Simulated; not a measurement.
The iodine ion I4+, configuration [Kr] 4d10 5s2 5d1 (not the ground configuration). Calculated with a radial shooting solver on a logarithmic mesh with Libxc functionals: Dirac Kohn-Sham, exchange-only PBE, spin-unpolarised, spherical densities, finite nucleus; open shells are shared between the two j in proportion to 2j + 1; Fermi nuclear charge, rms radius 4.75 fm.

Spin-orbit splittings of the eigenvalues, e(l+1/2) - e(l-1/2), with zeta = 2 splitting/(2l+1) and mean radii in bohr:

| shell | occ. | splitting (eV) | zeta (eV) | <r> j=l-1/2 | <r> j=l+1/2 |
|---|---|---|---|---|---|
| 2p | 6 | 298.8 | 199.2 | 0.09846 | 0.1041 |
| 3p | 6 | 56.23 | 37.49 | 0.3040 | 0.3156 |
| 3d | 10 | 11.83 | 4.731 | 0.2864 | 0.2901 |
| 4p | 6 | 11.00 | 7.333 | 0.7714 | 0.7992 |
| 4d | 10 | 1.743 | 0.6972 | 0.9052 | 0.9159 |
| 4f | 0 | 0.06485 | 0.01853 | 1.903 | 1.913 |
| 5p | 0 | 1.644 | 1.096 | 1.983 | 2.045 |
| 5d | 1 | 0.2064 | 0.08255 | 2.666 | 2.687 |
| 6d | 0 | 0.07975 | 0.03190 | 5.103 | 5.129 |

The run behind this took 0.2 s on one thread (processor not recorded).
